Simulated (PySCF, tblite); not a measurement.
Isomers of C3H11PSSi2. Computed with GFN2-xTB (tblite): harmonic, unscaled wavenumbers at the GFN2-xTB geometry, gas phase. Against measured fundamentals such values can be off by several per cent, at times by over 20. Modes of hydrogen on phosphorus and silicon can be 10 to 20 % off. One conformer each.

Electronic energies: PBE0/pcSseg-1 single points on the GFN2-xTB geometries (PySCF, gas phase).

| SMILES | electronic energy, lowest = 0 (kcal/mol) |
| --- | --- |
| [SiH3][Si@@H](P)C1CSC1 | 21.1 |
| P[SiH2][C@H]1CSC[SiH2]1 | 0.0 |
| CS/C([SiH3])=C\[SiH2]P | 27.3 |

**Question.** How do GFN2-xTB zero-point energies change the relative energies?

**Answer.** 
```
                 SMILES  ZPE (kcal/mol)  of it from modes above 1550 cm⁻¹  electronic (kcal/mol)  with ZPE, lowest = 0 (kcal/mol)  lowest mode (cm⁻¹)  rings
P[SiH2][C@H]1CSC[SiH2]1            77.2                              40.8                    0.0                              0.0                  37      1
 [SiH3][Si@@H](P)C1CSC1            77.1                              40.6                   21.1                             21.0                  33      1
 CS/C([SiH3])=C\[SiH2]P            73.7                              42.3                   27.3                             23.8                  29      0
```

The zero-point energies span 3.5 kcal/mol, from `CS/C([SiH3])=C\[SiH2]P` to `P[SiH2][C@H]1CSC[SiH2]1`. The order is unchanged.

**Question.** And how do the electronic energies of GFN2-xTB itself compare?

**Answer.** `P[SiH2][C@H]1CSC[SiH2]1` 0.0; `[SiH3][Si@@H](P)C1CSC1` 10.8; `CS/C([SiH3])=C\[SiH2]P` 17.6 kcal/mol, lowest = 0. Against the energies above, taken from the same isomer `P[SiH2][C@H]1CSC[SiH2]1`, the largest difference is 10.3 kcal/mol.

**Question.** What do entropy and thermal enthalpy add at 298.15 K and 1 bar (rigid rotor, harmonic oscillator, one conformer each)?

**Answer.** 
```tsv
SMILES	point group	symmetry number	S (cal/(mol K))	H − H(0) (kcal/mol)	ZPE + H − H(0) − TS (kcal/mol)
P[SiH2][C@H]1CSC[SiH2]1	C1	1	105.9	7.63	53.3
[SiH3][Si@@H](P)C1CSC1	C1	1	108.8	7.93	52.6
CS/C([SiH3])=C\[SiH2]P	C1	1	114.8	8.72	48.1
```

Wall time of the runs with 18 atoms in the input: PBE0/pcSseg-1 NMR shielding in PySCF (3 runs), 33 to 67 s each. They ran on one thread of various Arm Neoverse and Intel Xeon processors. Each time covers all that its run computed. The hosts were shared with other jobs, which can slow a run.
